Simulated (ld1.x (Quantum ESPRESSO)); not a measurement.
**Logarithmic derivatives: B, RRKJ**

B, norm-conserving RRKJ (Kleinman–Bylander form), made with ld1.x (Quantum ESPRESSO) 7.5 (PBE, scalar-relativistic). Core [He], reference 2s2 2p1. Waves: 2s (bound): rc 1.45 bohr; 2p (bound): rc 4.05 bohr; 3d channel at -0.15 Ry: rc 3.60 bohr. Local part: all-electron potential smoothed inside 3.40 bohr (lloc = -1). Core correction: none. rho0 = 0.005.

The phase is arctan(r·u′/u) with u = r·R(r), unwrapped; energies in Ry, scanned from -3 to 5 Ry. A pole is an energy at which the radial function vanishes at the test radius. The pseudo phase is shifted by a multiple of π to meet the all-electron one at the reference energy, and phase errors are pseudo minus all-electron; the curves can meet again beyond the range given. Levels narrower than the energy grid can be missing from the lists of poles.

Task: For each channel, where are the poles, and over which energies does the pseudopotential scatter like the atom?

Result:

```csv
channel,radius (bohr),reference energy (Ry),"poles, all-electron","poles, pseudo",unbroken range about the reference energy with phases within 0.05 rad,phase error 1 Ry above the reference energy (rad)
s,4.41,-0.69,"-0.66, 1.24, 4.18","-0.66, 1.18, 3.25",below 1.7,-0.046
p,4.41,-0.27,"-0.19, 1.40, 4.05","-0.19, 1.79",below 0.2,+0.346
d,4.41,-0.15,"1.05, 3.19","1.07, 3.48",below 1.6,+0.007
```

Phases in the s channel:

```csv
E (Ry),all-electron,pseudo
-3.00,1.435,1.435
-2.76,1.429,1.429
-2.52,1.422,1.422
-2.28,1.413,1.413
-2.04,1.403,1.403
-1.80,1.390,1.390
-1.56,1.373,1.373
-1.32,1.349,1.350
-1.08,1.310,1.310
-0.84,1.183,1.183
-0.60,-1.703,-1.703
-0.36,-1.862,-1.862
-0.12,-2.007,-2.009
0.12,-2.368,-2.379
0.36,-3.590,-3.637
0.60,-4.351,-4.373
0.84,-4.566,-4.582
1.08,-4.667,-4.683
1.32,-4.732,-4.754
1.56,-4.788,-4.823
1.80,-4.850,-4.924
2.04,-4.941,-5.190
2.28,-5.142,-6.770
2.52,-5.983,-7.572
2.76,-7.303,-7.731
3.00,-7.602,-7.803
3.24,-7.709,-7.853
3.48,-7.766,-7.897
3.72,-7.803,-7.948
3.96,-7.832,-8.030
4.20,-7.856,-8.247
4.44,-7.878,-9.692
4.68,-7.901,-10.671
4.92,-7.928,-10.832
```

The run behind this took 1 s of wall time on one thread (processor not recorded).
